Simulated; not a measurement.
Al(NCS)3 (AlC₃S₃N₃). Total charge 0; singlet. Geometry B3LYP-D4/def2-SVP; atoms count from 1.

```xyz
10

Al   -0.003   -0.003   -0.005
N     0.397   -1.281    1.142
C     0.661   -2.150    1.929
S     1.010   -3.288    2.961
N     1.240    0.640   -1.077
C     2.098    1.069   -1.801
S     3.222    1.633   -2.750
N    -1.644    0.636   -0.076
C    -2.760    1.081   -0.128
S    -4.222    1.663   -0.195
```

**Question.** Estimate the Mulliken populations from the PBE0/def2-TZVP orbitals of the program.

**Answer.** 
```
atom  charge (e)
 Al1        0.42
  N2       -0.19
  C3        0.19
  S4       -0.14
  N5       -0.20
  C6        0.19
  S7       -0.14
  N8       -0.20
  C9        0.19
 S10       -0.14
```
Mulliken values depend strongly on the basis.

**Question.** And the Mayer bond orders between heavy atoms (over 0.3)?

**Answer.** Al1–N2 1.15 (1.76 Å); Al1–N5 1.15 (1.76 Å); Al1–N8 1.15 (1.76 Å); N2–C3 1.92 (1.20 Å); C3–S4 2.10 (1.58 Å); N5–C6 1.92 (1.20 Å); C6–S7 2.10 (1.58 Å); N8–C9 1.92 (1.20 Å); C9–S10 2.10 (1.58 Å).
